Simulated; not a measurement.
Reactions of CH4BBrO, SMILES `COBBr`.

Isolated molecules relaxed with PBE0-D4/def2-TZVP; ΔE leaves out vibrations. CCSD(T)/CBS is the MP2 limit (def2-TZVPP, def2-QZVPP) plus CCSD(T) − MP2 in def2-TZVPP, frozen cores. This one scheme is used for every species. DFT in def2-TZVPP. For Br, Ge outer-core shells are correlated without core-valence functions, which leaves a few kJ/mol of doubt a bond. Scalar relativity is left out up to krypton. Each species was taken in one conformer, which may not be the lowest.

```
                                                        reaction  CCSD/CBS(def2) (kcal/mol)  r2SCAN-D4 (kcal/mol)  PBE-D4 (kcal/mol)  HF/CBS(def2) (kcal/mol)  CCSD(T)/CBS(def2) (kcal/mol)
              `COBBr` + `[SiH3][SiH3]` → `COB[SiH2][SiH3]` + HBr                       24.4                  23.8               21.5                     27.4                          24.0
                           `COBBr` + `SCBCl` → `COBCS` + `ClBBr`                        0.5                  -0.6               -1.3                      2.7                          -0.1
                                  `COBBr` + NH₃ → `NBBr` + CH₃OH                        1.9                   2.0                1.4                      2.2                           2.2
             `COBBr` + `CCO[SiH2]Cl` → `COB(C)Br` + `CO[SiH2]Cl`                       -9.9                 -10.8              -10.5                     -8.0                         -10.0
                                      `COBBr` + H₂ → `BOC` + HBr                       14.8                  17.0               16.4                     11.2                          15.8
`COBBr` + `CO[Si](C)(F)[GeH3]` → `COB(Br)OC` + `C[SiH](F)[GeH3]`                       -2.5                  -3.0               -3.2                     -2.8                          -2.4
            `COBBr` + `N[Si]1(O)CN1` → `COB(N)Br` + `O[SiH]1CN1`                      -10.9                 -11.9              -12.3                    -10.5                         -11.0
                                    `COBBr` + H₂ → `BBr` + CH₃OH                       29.4                  32.5               31.7                     26.6                          30.5
                   `COBBr` + `C=C(C)CO` → `COB(O)Br` + `C=C(C)C`                      -50.6                 -51.5              -49.1                    -50.5                         -50.4
                     `COBBr` + `CB(Cl)Br` → `COB(Br)Br` + `CBCl`                        2.6                   2.7                2.7                      3.1                           2.6
```

Largest T1 diagnostic: 0.015, for `COB[SiH2][SiH3]`.

Wall-clock times of runs on species here (2 to 15 atoms): PBE-D4/def2-TZVPP single point (28 runs), 0.1 to 14 s each on 2 to 4 threads, plus one NVIDIA H100 GPU for 2 of the runs; r2SCAN-D4/def2-TZVPP single point (28 runs), 0.2 to 17 s each on 2 to 4 threads, plus one NVIDIA H100 GPU for 2 of the runs; PBE0-D4/def2-TZVP relaxation (28 runs), 0.15 s to 2 min each on 2 to 4 threads, plus one NVIDIA H100 GPU for 3 of the runs; PBE0-D4/def2-TZVP vibrational analysis (23 runs), 0.15 s to 5.1 min each on 2 to 4 threads, plus one NVIDIA H100 GPU for 2 of the runs. They ran on various AMD EPYC, Arm Neoverse and Intel Xeon processors (where recorded). Some hosts and some GPUs were shared, so the times are rough. The program was a development build.
